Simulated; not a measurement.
Reactions of BrH$_{2}$InOS (`[OH][In]([SH])[Br]`).

Computed with an electronic-structure code on PBE0-D4/def2-TZVP structures; ΔE is electronic, products minus reactants. CBS: MP2 limit from def2 TZ/QZ plus the TZ coupled-cluster correction, frozen cores. This one scheme is used for every species. def2 core potentials past Kr. For Br, In, Sn outer-core shells are correlated without core-valence functions, which leaves a few kJ/mol of doubt a bond. Scalar relativity is left out up to krypton. One conformer a species, not always the lowest.

Q: Order these by ΔE at CCSD(T)/CBS, lowest first. (Best estimate.)
A. `[OH][In]([SH])[Br]` + `N[SiH2][SiH3]` → `[OH][InH][Br]` + `N[SiH]([SiH3])S`
B. `[OH][In]([SH])[Br]` + `C[CH](C)[InH2]` → `C[CH](C)[In]([OH])[SH]` + `[Br][InH2]`
C. `[OH][In]([SH])[Br]` + CH₄ → `[CH3][In]([OH])[Br]` + H₂S
D. `[OH][In]([SH])[Br]` + `C[S][Sn][NH2]` → `[NH2][In]([OH])[Br]` + `C[S][Sn][SH]`
E. `[OH][In]([SH])[Br]` + `N[Si]Br` → `[NH2][In]([SH])[Br]` + `O[Si]Br`
F. `[OH][In]([SH])[Br]` + `C=N[SiH2]Cl` → `[OH][In]([SH])[Cl]` + `C=N[SiH2]Br`

A: B (-31.0 kJ/mol), E (-14.2 kJ/mol), D (+8.4 kJ/mol), A (+22.0 kJ/mol), F (+32.9 kJ/mol), C (+96.2 kJ/mol).

Largest T1 diagnostic: 0.016, for `C[S][Sn][NH2]`.

Wall times of runs on species here: PBE0-D4/def2-TZVP vibrational analysis (14 runs), 1.7 s to 10 min each. They ran on 2 to 4 threads of various AMD EPYC, Arm Neoverse and Intel Xeon processors (where recorded), plus one NVIDIA H100 GPU for 2 of the runs. Some shared hosts and GPUs; development build.
